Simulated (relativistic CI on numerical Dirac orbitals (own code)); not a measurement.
**Electric-dipole lines of Th⁶⁷⁺**

Calculated at this level of theory: Dirac-Coulomb-Breit CI, separate exchange-only KLI orbitals for each configuration, model QED (radiative potential, 1s self-energy scaled to tabulated hydrogen-like ionisation energies), unscaled Slater integrals (own radial code, finite nucleus).

Configurations in the expansion (outside the closed core [Ne]): 3s2.3p6.3d5, 3s2.3p5.3d6, 3s2.3p4.3d7, 3s.3p6.3d6, 3p6.3d7, 3s.3p5.3d7, 3s2.3p6.3d4.4s, 3s2.3p6.3d4.4p, 3s2.3p4.3d6.4s, 3s2.3p5.3d5.4s, 3s2.3p6.3d4.4f, 3s2.3p6.3d3.4s2, 3s.3p6.3d5.4s. Levels of other configurations are missing.

```csv
λ vac (nm),Lower,Upper,A (s⁻¹),gf,Branching (%)
1.8845,3s2.3p6.3d5 6S_5/2 [11],3s2.3p5.3d6 6P°_3/2 [118],2.80e+12,5.96e-01,66.3
1.8881,3s2.3p6.3d5 4G_7/2 [3],3s2.3p5.3d6 2D°_5/2 [83],3.43e+12,1.10e+00,77.5
1.8882,3s2.3p6.3d5 2F_7/2 [8],3s2.3p5.3d6 2F°_5/2 [88],2.15e+12,6.91e-01,50.2
1.8887,3s2.3p6.3d5 6S_5/2 [2],3s2.3p5.3d6 4D°_3/2 [77],2.48e+12,5.31e-01,68.7
1.8905,3s2.3p6.3d5 2H_11/2 [4],3s2.3p5.3d6 2G°_9/2 [82],2.71e+12,1.45e+00,63.3
1.8960,3s2.3p6.3d5 2G_9/2 [6],3s2.3p5.3d6 2F°_7/2 [84],3.89e+12,1.68e+00,90.7
1.8968,3s2.3p6.3d5 4D_7/2 [13],3s2.3p5.3d6 4P°_5/2 [122],2.64e+12,8.53e-01,64.5
1.8969,3s2.3p6.3d5 4G_11/2 [12],3s2.3p5.3d6 2H°_9/2 [121],2.67e+12,1.44e+00,67.4
1.9028,3s2.3p6.3d5 2D_5/2 [7],3s2.3p5.3d6 2D°_3/2 [86],3.00e+12,6.52e-01,72.1
1.9033,3s2.3p6.3d5 6S_5/2 [2],3s2.3p5.3d6 2F°_5/2 [73],6.81e+11,2.22e-01,36.0
1.9034,3s2.3p6.3d5 2H_9/2 [19],3s2.3p5.3d6 2F°_7/2 [131],1.60e+12,6.94e-01,68.5
1.9059,3s2.3p6.3d5 2I_13/2 [15],3s2.3p5.3d6 2H°_11/2 [125],3.75e+12,2.45e+00,86.7
1.9075,3s2.3p6.3d5 4G_9/2 [14],3s2.3p5.3d6 2F°_7/2 [120],2.79e+12,1.22e+00,72.0
1.9080,3s2.3p6.3d5 2D_5/2 [1],3s2.3p5.3d6 2P°_3/2 [45],3.63e+12,7.93e-01,98.6
1.9118,3s2.3p6.3d5 2D_5/2 [1],3s2.3p5.3d6 2D°_5/2 [44],4.13e+12,1.36e+00,98.7
1.9132,3s2.3p5.3d6 4F°_9/2 [38],3s2.3p4.3d7 4F_9/2 [163],1.89e+12,1.04e+00,52.0
1.9155,3s2.3p6.3d5 2G_9/2 [6],3s2.3p5.3d6 2G°_9/2 [82],1.20e+12,6.61e-01,28.0
1.9204,3s2.3p6.3d5 2G_9/2 [25],3s2.3p5.3d6 2F°_7/2 [135],3.06e+12,1.35e+00,74.6
1.9346,3s2.3p6.3d5 2H_11/2 [30],3s2.3p5.3d6 2G°_9/2 [150],3.37e+12,1.89e+00,88.6
1.9346,3s2.3p6.3d5 6S_5/2 [2],3s2.3p5.3d6 2F°_5/2 [68],1.36e+12,4.58e-01,84.0
1.9387,3s2.3p6.3d5 4G_7/2 [3],3s2.3p5.3d6 2F°_7/2 [75],1.18e+12,5.32e-01,56.4
1.9407,3s2.3p6.3d5 2H_11/2 [4],3s2.3p5.3d6 2H°_11/2 [76],3.24e+12,2.19e+00,95.7
1.9409,3s2.3p5.3d6 2D°_5/2 [44],3s2.3p4.3d7 2D_5/2 [170],6.19e+12,2.10e+00,75.7
1.9445,3s2.3p6.3d5 2H_11/2 [4],3s2.3p5.3d6 2G°_9/2 [74],9.69e+11,5.49e-01,33.2
1.9468,3s2.3p6.3d5 2G_9/2 [32],3s2.3p5.3d6 2F°_7/2 [152],2.97e+12,1.35e+00,80.3
1.9471,3s2.3p6.3d5 2F_7/2 [29],3s2.3p5.3d6 2D°_5/2 [148],2.71e+12,9.24e-01,78.4
1.9472,3s2.3p5.3d6 4G°_11/2 [36],3s2.3p4.3d7 4G_11/2 [158],2.50e+12,1.70e+00,82.0
1.9646,3s2.3p6.3d5 2D_3/2 [10],3s2.3p5.3d6 2F°_5/2 [88],1.52e+12,5.27e-01,35.4
1.9703,3s2.3p6.3d5 2D_3/2 [10],3s2.3p5.3d6 2D°_3/2 [87],1.88e+12,4.38e-01,79.6
1.9709,3s2.3p6.3d5 2G_9/2 [6],3s2.3p5.3d6 2G°_9/2 [74],1.61e+12,9.36e-01,55.0
1.9737,3s2.3p6.3d5 2F_7/2 [8],3s2.3p5.3d6 2G°_9/2 [80],7.18e+11,4.19e-01,82.6
1.9747,3s2.3p6.3d5 4G_7/2 [3],3s2.3p5.3d6 4D°_7/2 [69],1.17e+12,5.47e-01,76.4
1.9806,3s2.3p6.3d5 2F_7/2 [8],3s2.3p5.3d6 2G°_7/2 [78],1.86e+12,8.76e-01,83.1
1.9853,3s2.3p6.3d5 2D_5/2 [7],3s2.3p5.3d6 2F°_7/2 [75],8.36e+11,3.95e-01,40.0
1.9885,3s2.3p6.3d5 6S_5/2 [2],3s2.3p5.3d6 4D°_5/2 [62],7.84e+11,2.79e-01,61.3
1.9896,3s2.3p6.3d5 2H_9/2 [19],3s2.3p5.3d6 4F°_9/2 [116],1.53e+12,9.09e-01,62.7
1.9927,3s2.3p6.3d5 2G_9/2 [25],3s2.3p5.3d6 2G°_9/2 [129],1.81e+12,1.08e+00,74.6
1.9928,3s2.3p6.3d5 2D_5/2 [1],3s2.3p5.3d6 4D°_7/2 [42],1.24e+12,5.92e-01,96.4
2.0054,3s2.3p6.3d5 4G_9/2 [14],3s2.3p5.3d6 2G°_9/2 [108],9.72e+11,5.86e-01,64.1
2.0057,3s2.3p6.3d5 4G_11/2 [12],3s2.3p5.3d6 4G°_11/2 [107],1.65e+12,1.19e+00,89.5
2.0086,3s2.3p6.3d5 4D_7/2 [13],3s2.3p5.3d6 4D°_7/2 [106],1.08e+12,5.24e-01,62.1
2.0111,3s2.3p6.3d5 2I_13/2 [15],3s2.3p5.3d6 2I°_13/2 [109],1.78e+12,1.51e+00,91.8
2.0812,3s2.3p6.3d5 2H_11/2 [4],3s2.3p5.3d6 2I°_13/2 [57],4.79e+11,4.36e-01,94.5
2.1066,3s2.3p6.3d5 2G_9/2 [6],3s2.3p5.3d6 4G°_11/2 [58],5.47e+11,4.36e-01,89.8
2.1141,3s2.3p6.3d5 4G_7/2 [3],3s2.3p5.3d6 6D°_9/2 [54],4.63e+11,3.10e-01,85.6
```

Terms are leading LS components. Brackets give the number of a level in order of energy, since labels repeat. The list gives strong lines, with weight on those to low levels, without lines whose two gauges differ by over a factor of 2.5, among the lowest 200 of 2800 levels, so that lines to higher ones, which can be the strongest, are missing. Levels whose partners in the same complex of configurations lie outside the list can be far off, and so can their lines. Rates are taken at the computed energies, electric ones in the length gauge.

At this charge energies of transitions that change n are usually good to better than 1 %, and those within a shell (Δn = 0) to a few per cent.

LS names give the leading component of a level, which can be under half, so a name can repeat, a term be missing and a line seem to break the LS rules.

Time and hardware: the run behind this needed 1.5 s of wall time on one thread (processor not recorded).
